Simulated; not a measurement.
Reactions of `O=C=[N][SnH]([F])[F]`.

Program: an electronic-structure code. Geometries: PBE0-D4/def2-TZVP. ΔE: electronic, gas phase. CCSD(T)/CBS is the MP2 limit (def2-TZVPP, def2-QZVPP) plus CCSD(T) − MP2 in def2-TZVPP, frozen cores. This one scheme is used for every species, atoms too. DFT in def2-TZVPP. Open shells (•) are unrestricted, without spin–orbit coupling. Spin–orbit coupling would lower the free atoms: a little for C, F, O; strongly for Sn. Elements past krypton have def2 core potentials. For Sn outer-core shells are correlated without core-valence functions, so the limit isn't a true one: a few kJ/mol of doubt a bond, and 10 to 20 or more in all where bonds break to atoms. Each species was taken in one conformer, which may not be the lowest.

```
                                                                   reaction  CCSD(T)/CBS(def2) (eV)
                            `O=C=[N][SnH]([F])[F]` → `[F][Sn][F]` + `N=C=O`                   -0.11
                    `O=C=[N][SnH]([F])[F]` → C• + 2 F• + H• + N• + O• + Sn•                       ?
                `O=C=[N][SnH]([F])[F]` + H–F → `[F][SnH]([F])[F]` + `N=C=O`                       ?
                       `O=C=[N][SnH]([F])[F]` → `[N]=C=O`• + `[F][SnH][F]`•                    4.10
             `O=C=[N][SnH]([F])[F]` + CH₃SH → `C[S][SnH]([F])[F]` + `N=C=O`                   -0.23
`O=C=[N][SnH]([F])[F]` + `OC(F)(F)F` → `[F][SnH]([F])[O]C(F)(F)F` + `N=C=O`                    0.19
    `O=C=[N][SnH]([F])[F]` + `O[SiH3]` → `[F][SnH]([F])[O][SiH3]` + `N=C=O`                       ?
                     `O=C=[N][SnH]([F])[F]` + H₂ → `O=C=[N][SnH2][F]` + H–F                    0.35
               `O=C=[N][SnH]([F])[F]` + H₂O → `[OH][SnH]([F])[F]` + `N=C=O`                    0.20
```

Task: Fill in the missing values. (Estimate.)

Result: the program gave: `O=C=[N][SnH]([F])[F]` → C• + 2 F• + H• + N• + O• + Sn•: +29.32 eV; `O=C=[N][SnH]([F])[F]` + H–F → `[F][SnH]([F])[F]` + `N=C=O`: -0.02 eV; `O=C=[N][SnH]([F])[F]` + `O[SiH3]` → `[F][SnH]([F])[O][SiH3]` + `N=C=O`: 0.00 eV.

Largest T1 diagnostic: 0.026, for `[N]=C=O`•, so its coupled-cluster energy is less sure.

Wall-clock times of runs on species here (2 to 9 atoms): PBE0-D4/def2-TZVPP single point (17 runs), 0.05 to 4.4 s each on 2 to 4 threads, plus one NVIDIA H100 GPU for one of the runs; PBE0-D4/def2-TZVP vibrational analysis (16 runs), 0.15 s to 1.8 min each on 2 to 4 threads, plus one NVIDIA H100 GPU for 2 of the runs. They ran on various AMD EPYC, Arm Neoverse and Intel Xeon processors (where recorded). Some hosts and some GPUs were shared, so the times are rough. The program was a development build.
